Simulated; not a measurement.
System: CH12N2Si3, charge 0, multiplicity 1. SMILES: C[SiH](N[SiH3])N[SiH3]
Structure (B3LYP-D3(BJ)/def2-TZVP minimum search):
```xyz
18

Si    -0.3525    -0.4492     0.9978
C     -0.0815     1.1811     1.8642
N      1.0381    -0.7347     0.0102
Si     2.4735     0.2126    -0.1831
N     -1.7423    -0.4658    -0.0314
Si    -1.8046     0.1195    -1.6578
H     -0.5715    -1.5196     2.0040
H     -0.9379     1.4103     2.5016
H      0.8094     1.1626     2.4963
H      0.0252     1.9976     1.1466
H      1.0216    -1.5885    -0.5309
H      3.2133     0.3737     1.0929
H      3.3417    -0.4846    -1.1599
H      2.1708     1.5739    -0.6861
H     -2.5867    -0.8789     0.3366
H     -3.2208     0.3761    -2.0134
H     -1.2510    -0.8402    -2.6471
H     -1.0250     1.3738    -1.7723
```
Charge 0, spin multiplicity 1.

Quantity: vertical ionisation energy (to the doublet state of charge +1; each state is the SCF solution reached for its spin), in eV. Correlated levels leave the core frozen unless marked. Open shells are spin-unrestricted. No spin-orbit coupling. Non-relativistic. 

```
level                    program  vertical ionisation energy (eV)
-----------------------  -------  -------------------------------
r2SCAN/def2-TZVPD        unnamed                             8.66
BHLYP/def2-TZVPD         unnamed                             9.19
CAM-B3LYP/def2-TZVPD     unnamed                             9.22
SCS-MP2/aug-cc-pV(D+d)Z  unnamed                             9.62
CCSD/aug-cc-pV(D+d)Z     unnamed                             9.29
CCSD(T)/aug-cc-pV(D+d)Z  unnamed                             9.28
```
